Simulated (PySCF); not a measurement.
Work out the structure from these simulated measurements.

Elements present: C, H and P. Monoisotopic mass: 150.0598 u.

| Property | Result |
| --- | --- |
| Rotational structure | rotational constants A, B, C: 3.568, 0.543, 0.491 GHz [GFN2-xTB] |
| NMR, other nuclei | isotropic shieldings of nuclei other than C and H, by class: 38 (1 P) ppm [GIAO PBE0/pcSseg-1] |
| 13C NMR | chemical shifts (computed TMS as zero) by class: 207.4 (1 C), 150.1 (1 C), 144.1 (1 C), 136.8 (2 C), 134.1 (2 C), 26.0 (1 C), 24.0 (1 C) ppm [GIAO PBE0/pcSseg-1] |
| 1H NMR | chemical shifts (computed TMS as zero) by class: 9.16 (1 H), 7.72 (2 H), 7.46 (2 H), 2.55 (3 H), 2.51 (3 H) ppm [GIAO PBE0/pcSseg-1] |
| Dipole | 1.66 D [PBE0/pcSseg-1] |

Gas-phase values; electronic properties from PySCF, density fitting. Levels stand in brackets. Isolated species at its GFN2-xTB geometry (one conformer only). NMR classes are plain means over equivalent atoms (diastereotopic ones count apart unless rotation or inversion swaps them), as if these changed places fast.

Question: Which formula fits the mass and the elements?

Answer: C9H11P (calculated 150.0598). No other formula that holds each of these elements comes within 0.0003 u with a fitting electron parity and a possible valence count.

Question: Give a SMILES that accounts for the data.

Answer: Numbering: `[CH3:1]/[CH:2]=[P:3]/[c:4]1[cH:5][cH:6][c:7]([CH3:8])[cH:9][cH:10]1`. 9 carbons fall into 7 classes; from least to most shielded: carbon bonded to C, P and H [C2] (207.4 ppm), substituted aromatic carbon [C4] (150.1 ppm), substituted aromatic carbon [C7] (144.1 ppm), aromatic CH carbon [C5/C10] (136.8 ppm, 2 C), aromatic CH carbon [C6/C9] (134.1 ppm, 2 C), methyl carbon [C1] (26.0 ppm), benzylic-type carbon [C8] (24.0 ppm). Hydrogen classes from least to most shielded: 1 H on a carbon bonded to C, P and H, C2 (9.16 ppm), 2 H on 2 aromatic CH carbons, C5/C10 (7.72 ppm), 2 H on 2 aromatic CH carbons, C6/C9 (7.46 ppm), 3 H on a methyl carbon, C1 (2.55 ppm), 3 H on a benzylic-type carbon, C8 (2.51 ppm, a mean of values up to 0.6 ppm apart in this geometry). The other shieldings belong to: 38 ppm, phosphorus bonded to 2 C [P3]. The optimised geometry has point group C1 and is an asymmetric top. Structure: `C/C=P/c1ccc(C)cc1`. Computed isomers that give other values at the same levels: `c1ccc(C2CPC2)cc1` (13C chemical shifts (computed TMS as zero) by class: 153.6 (1 C), 134.2 (2 C), 132.4 (1 C), 132.1 (2 C), 52.6 (1 C), 27.3 (2 C) ppm); `C=CPc1cccc(C)c1` (13C chemical shifts (computed TMS as zero) by class: 148.8 (1 C), 143.7 (1 C), 143.6 (1 C), 137.7 (1 C), 135.6 (1 C), 134.8 (1 C), 133.4 (1 C), 126.3 (1 C), 24.1 (1 C) ppm); `C/C=P/c1ccccc1C` (13C chemical shifts (computed TMS as zero) by class: 206.9 (1 C), 153.4 (1 C), 145.5 (1 C), 137.7 (1 C), 135.0 (1 C), 133.4 (1 C), 131.8 (1 C), 26.4 (1 C), 24.7 (1 C) ppm). The assignments are read from this structure; whether some other isomer fits the data as well wasn't checked.

Conformer computed: `[CH3:1]/[CH:2]=[P:3]/[c:4]1[cH:5][cH:6][c:7]([CH3:8])[cH:9][cH:10]1`: C2–P3–C4–C5 46°.

Run times: 4 timed runs behind this (PBE0/pcSseg-1 NMR shielding; inputs of 21 atoms) took 48 s to 2.9 min of wall time each, on one thread of Intel Xeon 6975P-C (where recorded). Some hosts were shared, so the times are rough.
